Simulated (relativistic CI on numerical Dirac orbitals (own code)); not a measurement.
Sensitivity of the levels of Mc²³⁺ to α and to the nuclear radius

These numbers are calculated, not measured: Dirac-Coulomb-Breit CI, orbitals from a KLI potential per configuration, derivatives by finite differences, unscaled Slater integrals, QED left out (own radial code, finite nucleus).

CI space (outside the closed core [Rn]): 5f⁶, 5f⁵7s, 5f⁴7s². Levels of other configurations are missing.

With x = (α/α₀)² − 1 an excitation energy changes as ω = ω₀ + qx; K = 2q/ω₀ is the relative enhancement. Terms are leading LS components, so labels can repeat. The field-shift factor is F = δν/δ⟨r²⟩ for the transition from the lowest level.

Lowest level 5f⁶ ³P0.

| Level | ω₀ (cm⁻¹) | q (cm⁻¹) | F (GHz/fm²) |
| --- | --- | --- | --- |
| 5f⁶ ⁵D1 | 56549.2 | 65700 | 48.6 |
| 5f⁶ ⁷F2 | 85045.5 | 78880 | 62.1 |
| 5f⁶ ³H6 | 91177.6 | 62680 | 54.8 |
| 5f⁶ ⁷F3 | 97979.0 | 76770 | 63.9 |
| 5f⁶ ⁷F4 | 107106.1 | 77380 | 66.3 |
| 5f⁶ ⁵G5 | 109625.3 | 74730 | 65.4 |
| 5f⁶ ⁷F0 | 125571.9 | 128600 | 98.4 |
| 5f⁶ ⁷F2 | 135037.4 | 113300 | 92.2 |
| 5f⁶ ⁵G6 | 144323.8 | 129500 | 103 |
| 5f⁶ ⁷F3 | 145829.5 | 125600 | 101 |
| 5f⁶ ⁷F1 | 151708.7 | 135700 | 108 |
| 5f⁶ ⁷F4 | 154736.3 | 128800 | 105 |
| 5f⁶ ⁵L7 | 157905.2 | 125600 | 104 |
| 5f⁶ ⁷F5 | 157993.3 | 129500 | 106 |
| 5f⁶ ⁵D2 | 165921.6 | 131600 | 109 |
| 5f⁶ ³H5 | 166540.2 | 123700 | 105 |
| 5f⁶ ³M10 | 169508.2 | 124200 | 106 |
| 5f⁶ ³K8 | 171638.3 | 127100 | 108 |
| 5f⁶ ³F3 | 172211.5 | 129600 | 109 |
| 5f⁶ ⁵H4 | 173584.7 | 130000 | 110 |
| 5f⁶ ⁵G2 | 175015.7 | 128100 | 109 |
| 5f⁶ ³H6 | 179226.5 | 133700 | 113 |
| 5f⁶ ³M9 | 180501.8 | 128700 | 111 |

At this charge energies of transitions that change n are usually good to better than 1 %, and those within a shell (Δn = 0) to a few per cent. Terms inside the open d or f shell come out 10 to 20 % too wide with unscaled integrals.

(1) Which transition from the lowest level has the largest |K|?

Answers

(1) 5f⁶ ⁵D1 at 56549.2 cm⁻¹, K = 2.32.
